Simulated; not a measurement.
Reaction (formal exchange of groups at a B–Al bond): `[CH3][Al]([Cl])[BH]O` + `NC(F)[SiH3]` → `NC(F)([SiH3])BO` + `[CH3][AlH][Cl]`

Gas-phase electronic energies from the program, PBE0-D4/def2-TZVP geometries. CCSD(T)/CBS adds triple-zeta CCSD(T) − MP2 to the extrapolated MP2 energy (def2 sets, frozen cores). Functionals use def2-TZVPP. One conformer a species, not always the lowest.

```csv
species,r2SCAN-D4 energy (Eh)
`[CH3][Al]([Cl])[BH]O`,-843.86693
`NC(F)[SiH3]`,-485.76012
`NC(F)([SiH3])BO`,-586.47383
`[CH3][AlH][Cl]`,-743.16696
```

Problem. Work out ΔE.

Solution. ΔE = (-586.47383) + (-743.16696) − (-843.86693) − (-485.76012) = -0.01374 Eh = -36.1 kJ/mol. CCSD(T)/CBS gives -30.2 kJ/mol.

Largest T1 diagnostic among the species: 0.013.

The D4 term adds −6.0 kJ/mol with B3LYP and −3.1 kJ/mol with PBE0; it sums over pairs of atoms, weighted by their polarisabilities, and B3LYP, whose exchange is more repulsive, gets the larger term. In def2-TZVPP, CCSD(T) changes the Hartree–Fock value by −5.1 kJ/mol (the triples alone add −1.3 kJ/mol) and MP2 changes it by −10.2 kJ/mol.

B3LYP here is the variant with VWN-RPA as its local correlation; programs differ in this.

Wall-clock times of runs on species here: PBE0-D4/def2-TZVP vibrational analysis (2 runs), 58 s to 2.5 min each. They ran on 2 threads of Arm Neoverse V1 (where recorded). Some shared hosts; development build.
